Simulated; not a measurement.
Species: H₄BOCl, charge 0, singlet. H4BOCl (SMILES BCl.O).
B3LYP-D3(BJ)/def2-TZVP minimum from the program:
```xyz
7

B      0.8464    -0.3036     0.2753
H      0.9367    -1.0767     1.1777
H      1.8110    -0.0486    -0.3761
Cl    -0.6770    -0.5550    -0.7482
O      0.5518     1.1492     1.0709
H     -0.2723     1.0544     1.5736
H      0.3878     1.8306     0.4005
```
Charge 0, spin multiplicity 1.

Total energies in hartree. Open shells are spin-unrestricted; no spin-orbit coupling. Correlated methods leave the cores frozen. No relativity. Where a partner has so few electrons that a lower coupled-cluster level is exact, that level stands in.

```csv
species,HF/cc-pV(T+d)Z,CCSD(T)/cc-pV(T+d)Z,HF/cc-pV(Q+d)Z,CCSD(T)/cc-pV(Q+d)Z,CCSD(T)/cc-pV(D+d)Z,CCSDT(Q)/cc-pV(D+d)Z
1: H4BOCl (SMILES BCl.O),-561.46633,-562.09075,-561.47789,-562.14742,-561.90331,-561.90497
2: B (doublet),-24.53207,-24.59810,-24.53297,-24.60084,-24.58941,-24.58977
3: H (doublet),-0.49981,-0.49981,-0.49995,-0.49995,-0.49928,-0.49928
4: Cl (doublet),-459.48556,-459.67356,-459.48916,-459.69449,-459.60403,-459.60445
5: O (triplet),-74.81176,-74.97396,-74.81729,-74.99357,-74.90995,-74.91013
```

**Question.** Work out the atomisation energy (electronic, to ground-state atoms) in kJ/mol: take Hartree-Fock from cc-pV(Q+d)Z, extrapolate the CCSD(T) correlation energy as X^-3 (X = 3, 4), and add CCSDT(Q) - CCSD(T) in cc-pV(D+d)Z. 1 hartree = 2625.5 kJ/mol.

**Answer.** 
Species 1: correlation (64·(-0.66953) - 27·(-0.62442))/37 = -0.70245; step -0.00166; E1 = -561.47789 + (-0.70245) + (-0.00166) = -562.18200
Species 2: correlation (64·(-0.06787) - 27·(-0.06603))/37 = -0.06921; step -0.00036; E2 = -24.53297 + (-0.06921) + (-0.00036) = -24.60254
Species 3: correlation (64·(0.00000) - 27·(0.00000))/37 = 0.00000; step +0.00000; E3 = -0.49995 + (0.00000) + (+0.00000) = -0.49995
Species 4: correlation (64·(-0.20533) - 27·(-0.18800))/37 = -0.21798; step -0.00042; E4 = -459.48916 + (-0.21798) + (-0.00042) = -459.70756
Species 5: correlation (64·(-0.17628) - 27·(-0.16220))/37 = -0.18655; step -0.00018; E5 = -74.81729 + (-0.18655) + (-0.00018) = -75.00402
-1·E1 +1·E2 +4·E3 +1·E4 +1·E5 = 0.86808 hartree = 2279.1 kJ/mol.
